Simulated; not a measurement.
The numbers below are computed, except where a source is named.
Cl II, configuration [Ne] 3s2 3p3 4p1 (not the ground configuration).

Code: a radial shooting solver on a logarithmic mesh with Libxc functionals. Model: Dirac Kohn-Sham, PBE, spin-unpolarised, spherical densities, finite nucleus; open shells fill j = l - 1/2 first; Fermi nuclear charge, rms radius 3.3654 fm.

Energy parts (eV):
total: -12524.926
kinetic: 12591.947
electron-nucleus: -29579.874
Hartree: 5208.793
exchange-correlation: -745.793

Orbitals (lengths in bohr, moments of r in powers of bohr; <r^-3> diverges for s and p1/2; r(90%) holds 90 % of the orbital's charge):
[
 {"orbital": "1s1/2", "occ.": "2", "eigenvalue (eV)": "-2773.193", "<1/r>": "16.68", "r(90%)": "0.162", "<r^-3>": "-", "<r>": "0.09096", "small-component weight": "3.66e-03"},
 {"orbital": "2s1/2", "occ.": "2", "eigenvalue (eV)": "-274.1496", "<1/r>": "3.316", "r(90%)": "0.694", "<r^-3>": "-", "<r>": "0.4437", "small-component weight": "5.74e-04"},
 {"orbital": "2p1/2", "occ.": "2", "eigenvalue (eV)": "-214.2944", "<1/r>": "3.227", "r(90%)": "0.672", "<r^-3>": "-", "<r>": "0.4047", "small-component weight": "5.53e-04"},
 {"orbital": "2p3/2", "occ.": "4", "eigenvalue (eV)": "-212.5930", "<1/r>": "3.202", "r(90%)": "0.676", "<r^-3>": "101.6", "<r>": "0.4071", "small-component weight": "5.49e-04"},
 {"orbital": "3s1/2", "occ.": "2", "eigenvalue (eV)": "-38.7815", "<1/r>": "0.9562", "r(90%)": "2.16", "<r^-3>": "-", "<r>": "1.447", "small-component weight": "1.02e-04"},
 {"orbital": "3p1/2", "occ.": "2", "eigenvalue (eV)": "-25.7167", "<1/r>": "0.8423", "r(90%)": "2.47", "<r^-3>": "-", "<r>": "1.611", "small-component weight": "8.34e-05"},
 {"orbital": "3p3/2", "occ.": "1", "eigenvalue (eV)": "-25.5562", "<1/r>": "0.8382", "r(90%)": "2.48", "<r^-3>": "9.654", "<r>": "1.617", "small-component weight": "8.29e-05"},
 {"orbital": "4p1/2", "occ.": "1", "eigenvalue (eV)": "-5.8921", "<1/r>": "0.2611", "r(90%)": "7.20", "<r^-3>": "-", "<r>": "4.968", "small-component weight": "1.30e-05"},
 {"orbital": "4p3/2", "occ.": "0", "eigenvalue (eV)": "-5.8742", "<1/r>": "0.2604", "r(90%)": "7.22", "<r^-3>": "1.079", "<r>": "4.980", "small-component weight": "1.30e-05"}
]

The highest occupied level is 4p1/2 at -5.892 eV. Summed over all electrons, <r^2> = 43.47 bohr^2, which gives a Langevin (diamagnetic) susceptibility term of -34.4 x 10^-6 cm^3/mol.

Run time: the calculation behind this needed 0.1 s of wall time on one thread (processor not recorded).
